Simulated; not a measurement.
**Computed against measured: atomisation enthalpy at 298 K**

6 molecules with oxygen; the atomisation enthalpy at 298 K in kJ/mol, computed less measured. Shapes, held fixed at every level: PBE0-D4/def2-TZVP. Flexible molecules stand in one conformer, not always the lowest. Thermal terms are harmonic and unscaled (PBE0-D4/def2-TZVP); the spin-orbit lowering of the free atoms is taken from their spectra. Programs: an electronic-structure code. Measured values: CRC Handbook of Chemistry and Physics, NIST-JANAF tables.

Levels: A = HF/def2-TZVPP; B = PBE-D4/def2-TZVPP; C = r2SCAN-D4/def2-TZVPP; D = BHLYP-D4/def2-TZVPP.

| molecule | from tabulated heats | A | B | C | D |
| --- | --- | --- | --- | --- | --- |
| SOF2 (thionyl fluoride) | 1229 | -630 | +148 | +64 | -131 |
| C2H3IO (SMILES CC(=O)I) | 2570 | -837 | +111 | +21 | -130 |
| C3H4O2 (2-oxetanone) | 3804 | -1208 | +163 | +24 | -190 |
| C3H4F4O (2,2,3,3-tetrafluoro-1-propanol) | 4651 | -1495 | +200 | +34 | -252 |
| C4H8O (tetrahydrofuran) | 5045 | -1393 | +117 | +5 | -156 |
| C5H10O (cyclopentanol) | 6256 | -1708 | +134 | +2 | -191 |

(1) Sum up the errors.

Results:

(1) 
```
               level           kind  mean error  mean absolute error  worst case
       HF/def2-TZVPP   Hartree–Fock     -1211.8               1211.8      C5H10O
   PBE-D4/def2-TZVPP            GGA      +145.5                145.5     C3H4F4O
r2SCAN-D4/def2-TZVPP       meta-GGA       +25.0                 25.0        SOF2
 BHLYP-D4/def2-TZVPP  global hybrid      -175.0                175.0     C3H4F4O
```

On this set r2SCAN-D4/def2-TZVPP has the smallest mean absolute error and HF/def2-TZVPP the largest. HF/def2-TZVPP is too low in 6 of 6; PBE-D4/def2-TZVPP is too high in 6 of 6; r2SCAN-D4/def2-TZVPP is too high in 6 of 6; BHLYP-D4/def2-TZVPP is too low in 6 of 6. The heats of C2H3IO (acetyl iodide), C3H4F4O (2,2,3,3-tetrafluoro-1-propanol) come from older tables and can be uncertain by 10 kJ/mol or more. The molecules' own spin-orbit lowering is left out, so errors for iodides read a little too negative. Heats of the atoms come from ATcT where it has them. The tabulated value of SOF2 is in doubt (older tables, estimates, or at odds with other calculations) and kept here. Over the 5 molecules whose values aren't doubted the mean absolute errors are A 1328.2; B 145.0; C 17.2; D 183.8. For HF/def2-TZVPP the error tends to grow with the atomisation enthalpy. Hartree–Fock lacks correlation and underbinds. For atoms past krypton def2 sets carry core potentials with scalar relativity. The set is small.

Run times: 30 timed runs behind this (inputs of 4 to 16 atoms) took 0.9 s to 3.5 min of wall time each (median 4 s), on 2 to 4 threads of AMD EPYC 7R13 or Arm Neoverse V1 (where recorded), plus one NVIDIA H100 GPU for 10 of the runs. For example: PBE-D4/def2-TZVPP single point (6 runs), 0.9 to 4.2 s each on 2 to 4 threads, plus one NVIDIA H100 GPU for 2 of the runs; PBE0-D4/def2-TZVP vibrational analysis (6 runs), 13 s to 2.8 min each on 2 to 4 threads, plus one NVIDIA H100 GPU for 2 of the runs. Launch command of the longest: `dft run in.yaml --threads 4 --pin off --events-out ev --progress --plain --max-ram 10444MiB`. Each time covers all that its run computed. Some hosts and some GPUs were shared with other jobs. The program was a development build.
